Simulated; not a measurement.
Reactions of `C[SiH](F)[SiH2]F`.

Computed with an electronic-structure code on PBE0-D4/def2-TZVP structures; ΔE is electronic, products minus reactants. CCSD(T)/CBS adds triple-zeta CCSD(T) − MP2 to the extrapolated MP2 energy (def2 sets, frozen cores). This one scheme is used for every species. Functionals use def2-TZVPP. B3LYP here is the variant with VWN-RPA as its local correlation; programs differ in this. Triplets are unrestricted, without spin–orbit coupling. def2 core potentials past Kr. For Mo, Se outer-core shells are correlated without core-valence functions, which leaves a few kJ/mol of doubt a bond. Scalar relativity is left out up to krypton. One conformer a species, not always the lowest.

| reaction | B3LYP-D4 (kJ/mol) | r2SCAN-D4 (kJ/mol) |
| --- | --- | --- |
| `C[SiH](F)[SiH2]F` + NH₃ → `N[SiH](F)[SiH2]F` + CH₄ | -73 | -70 |
| `C[SiH](F)[SiH2]F` + NH₃ → `C[SiH](F)[SiH2]N` + H–F | 85 | 86 |
| `C[SiH](F)[SiH2]F` + H₂Se → `C[SiH](F)[SeH]` + `F[SiH3]` | -82 | -86 |
| `C[SiH](F)[SiH2]F` + H₂O → `O[SiH2]F` + `C[SiH2]F` | -128 | -129 |
| `C[SiH](F)[SiH2]F` + `[F][Mo](=[S])(=[S])[Cl]` → `F[SiH2][SiH](F)F` + `[CH3][Mo](=[S])(=[S])[Cl]` | -22 | -13 |
| `C[SiH](F)[SiH2]F` + H–F → `F[SiH2][SiH](F)F` + CH₄ | -148 | -147 |
| `C[SiH](F)[SiH2]F` + H₂ → `C[SiH2][SiH2]F` + H–F | 111 | 113 |
| `C[SiH](F)[SiH2]F` + H₂O → `C[SiH](F)[SiH2]O` + H–F | 43 | 42 |
| `C[SiH](F)[SiH2]F` → `[CH2]` (triplet) + `F[SiH2][SiH2]F` | 480 | 468 |
| `C[SiH](F)[SiH2]F` → `C[SiH2][SiH](F)F` | -21 | -23 |

Problem. Give the CCSD(T)/CBS values in the same order. (An estimate is asked.)

Solution. The program gave: -69, 81, -91, -130, -38, -142, 106, 42, 487, -22 kJ/mol.

Largest T1 diagnostic: 0.025, for `[CH3][Mo](=[S])(=[S])[Cl]`, so its coupled-cluster energy is less sure.

Wall-clock times of runs on species here (2 to 13 atoms): PBE0-D4/def2-TZVPP single point (21 runs), 0.05 to 9.1 s each; r2SCAN-D4/def2-TZVPP single point (21 runs), 0.2 to 12 s each; PBE0-D4/def2-TZVP relaxation (21 runs), 0.15 to 82 s each; PBE0-D4/def2-TZVP vibrational analysis (19 runs), 0.15 s to 11 min each. They ran on 2 to 4 threads of various AMD EPYC, Arm Neoverse and Intel Xeon processors (where recorded). Some hosts were shared, so the times are rough. The program was a development build.
